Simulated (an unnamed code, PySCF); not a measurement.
C₂H₂Cl₂, SMILES Cl/C=C\Cl. Atoms are numbered in the order given.

```xyz
6

Cl     0.0000     1.6263    -0.4599
C      0.0000     0.6663     0.9640
C      0.0000    -0.6663     0.9640
Cl     0.0000    -1.6263    -0.4599
H      0.0000     1.2258     1.9022
H      0.0000    -1.2258     1.9022
```
Charge 0, spin multiplicity 1.

Geometry: ωB97X-D3(BJ)/def2-SVP.

Two levels are set side by side: PBE-D3(BJ)/def2-SVP (unnamed code) and ωB97X-D3(BJ)/def2-SVP (PySCF). Each level has its own optimised geometry; the coordinates shown are those of the second. Frequencies come from the Hessian of PySCF at each geometry. Differences are taken from unrounded values.

```csv
quantity,ωB97X-D3(BJ),PBE-D3(BJ),PBE-D3(BJ) minus ωB97X-D3(BJ)
mean bond length (Å),1.390,1.399,0.009
bond Cl1–C2 (Å),1.717,1.724,0.007
bond C2–C3 (Å),1.333,1.347,0.014
bond C3–Cl4 (Å),1.717,1.724,0.007
bond C2–H5 (Å),1.092,1.100,0.008
bond C3–H6 (Å),1.092,1.100,0.008
highest harmonic wavenumber (cm⁻¹),3262,3152,-110
mean harmonic wavenumber (cm⁻¹),1271,1210,-61
zero-point energy (kcal/mol),21.80,20.75,-1.05
```

Exact exchange shortens and stiffens bonds; PBE has none. Differences between two approximate levels are no errors against the true value.
